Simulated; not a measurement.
Reactions of C₂H₆AlBr (`C[CH2][AlH][Br]`).

Computed with an electronic-structure code on PBE0-D4/def2-TZVP structures; ΔE is electronic, products minus reactants. CCSD(T)/CBS adds triple-zeta CCSD(T) − MP2 to the extrapolated MP2 energy (def2 sets, frozen cores). This one scheme is used for every species, atoms too. DFT in def2-TZVPP. Open shells (•) are unrestricted, without spin–orbit coupling. Spin–orbit coupling would lower the free atoms: a little for Al, C; clearly for Br. For Br, Mg outer-core shells are correlated without core-valence functions, so the limit isn't a true one: a few kJ/mol of doubt a bond, and 10 to 20 or more in all where bonds break to atoms. Scalar relativity is left out up to krypton. Each species was taken in one conformer, which may not be the lowest.

```
                                                              reaction  MP2/CBS(def2) (kJ/mol)  ωB97X-V (kJ/mol)  PBE0-D4 (kJ/mol)  CCSD(T)/CBS(def2) (kJ/mol)
                           `C[CH2][AlH][Br]` → `[AlH2][Br]` + ethylene                     153               150               159                         140
`C[CH2][AlH][Br]` + `[OH][Mg][Cl]` → `C[O][Mg][Cl]` + `[CH3][AlH][Br]`                      49                38                40                          43
                  `C[CH2][AlH][Br]` + `C=N` → `C=[N][AlH][CH2]C` + HBr                     100                96                96                          99
              `C[CH2][AlH][Br]` → `[CH3][AlH][Br]` + `[CH2]` (triplet)                     432               430               417                         419
                        `C[CH2][AlH][Br]` + H₂ → `[AlH2][Br]` + ethane                     -19               -30               -27                         -26
                                  `C[CH2][AlH][Br]` → `[AlH2][CH2]CBr`                     224               217               218                         220
                         `C[CH2][AlH][Br]` + H₂ → `C[CH2][AlH2]` + HBr                     172               155               157                         162
                           `C[CH2][AlH][Br]` → Al• + Br• + 2 C• + 6 H•                    3520              3483              3480                        3488
                    `C[CH2][AlH][Br]` + HBr → `[Br][AlH][Br]` + ethane                    -178              -170              -170                        -173
                     `C[CH2][AlH][Br]` + H₂O → `C[CH2][AlH][OH]` + HBr                      40                31                39                          37
```

Largest T1 diagnostic: 0.018, for Al•.

Wall-clock times of runs on species here (2 to 13 atoms): PBE0-D4/def2-TZVPP single point (17 runs), 0.05 to 3.1 s each on 2 to 4 threads; wB97X-V/def2-TZVPP single point (17 runs), 0.15 to 9 s each on 2 to 4 threads; CCSD(T)/def2-TZVPP single point (17 runs), 0.1 s to 3.6 min each on 2 to 4 threads, plus one NVIDIA H100 GPU for one of the runs; PBE0-D4/def2-TZVP relaxation (17 runs), 0.15 to 44 s each on 2 to 4 threads; PBE0-D4/def2-TZVP vibrational analysis (16 runs), 0.15 s to 3.2 min each on 2 to 4 threads. They ran on various AMD EPYC, Arm Neoverse and Intel Xeon processors (where recorded). Some hosts and some GPUs were shared, and the program was a development build.
